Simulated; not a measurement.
Values are calculated unless marked as measured or tabulated.
Species: Hs15+. Configuration: [Rn] 5f7. Code: a radial shooting solver on a logarithmic mesh with Libxc functionals. Model: Dirac Kohn-Sham, BLYP, spin-unpolarised, spherical densities, finite nucleus; open shells are shared between the two j in proportion to 2j + 1; Fermi nuclear charge, rms radius 5.97 fm (estimated from 0.836 A^(1/3) + 0.57 fm).

Normalised radial functions P(r) = r R(r) (large component), r in bohr:

| r | 5d5/2 | 5f5/2 |
|---|---|---|
| 0.0007122 | 0.0000 | 0.0000 |
| 0.0009424 | 0.0000 | 0.0000 |
| 0.001257 | 0.0001 | 0.0000 |
| 0.001663 | 0.0002 | 0.0000 |
| 0.0022 | 0.0003 | 0.0000 |
| 0.002935 | 0.0008 | 0.0000 |
| 0.003883 | 0.0017 | 0.0000 |
| 0.005138 | 0.0036 | 0.0001 |
| 0.006853 | 0.0079 | 0.0002 |
| 0.009067 | 0.0163 | 0.0004 |
| 0.012 | 0.0332 | 0.0011 |
| 0.016 | 0.0663 | 0.0030 |
| 0.02117 | 0.1243 | 0.0075 |
| 0.02801 | 0.2195 | 0.0183 |
| 0.03736 | 0.3617 | 0.0437 |
| 0.04943 | 0.5232 | 0.0960 |
| 0.06541 | 0.6378 | 0.1948 |
| 0.08724 | 0.5732 | 0.3618 |
| 0.1154 | 0.2121 | 0.5742 |
| 0.1527 | -0.3866 | 0.7537 |
| 0.2037 | -0.8612 | 0.7358 |
| 0.2695 | -0.6760 | 0.3640 |
| 0.3566 | 0.2263 | -0.3290 |
| 0.4756 | 1.2286 | -1.0517 |
| 0.6293 | 1.4860 | -1.3486 |
| 0.8327 | 1.0118 | -1.1202 |
| 1.111 | 0.3992 | -0.6171 |
| 1.469 | 0.0899 | -0.2205 |
| 1.944 | 0.0098 | -0.0450 |
| 2.593 | 0.0004 | -0.0041 |
| 3.431 | 0.0000 | -0.0001 |

5d5/2: eigenvalue -506.91 eV, 2 radial nodes at r = 0.128, 0.336 bohr, <r> = 0.626 bohr, 90 % of the charge inside 0.897 bohr. 5f5/2: eigenvalue -335.66 eV, 1 radial node at r = 0.315 bohr, <r> = 0.703 bohr, 90 % of the charge inside 1.04 bohr.

Cost: the run behind this took 0.17 s of wall time on one thread (processor not recorded).
